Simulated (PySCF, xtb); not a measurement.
In(H)3(OH2) (H5InO), SMILES O.[InH3] (of its parts, which are bonded in the computed structure), neutral, multiplicity 1.

GFN2-xTB (xtb) at its own geometry gives an orbital gap of 6.12 eV and a dipole moment of 4.46 D.

Coordinates come from a r2SCAN-D4/def2-TZVP optimisation. The def2 effective core potentials stand for the cores of In; spin–orbit coupling is left out.

What does PySCF with PBE/def2-TZVPD give? (An estimate is asked for; the answer gives what the named calculation found.)

gap 4.52 eV (levels -6.40 and -1.88 eV), dipole 3.36 D.
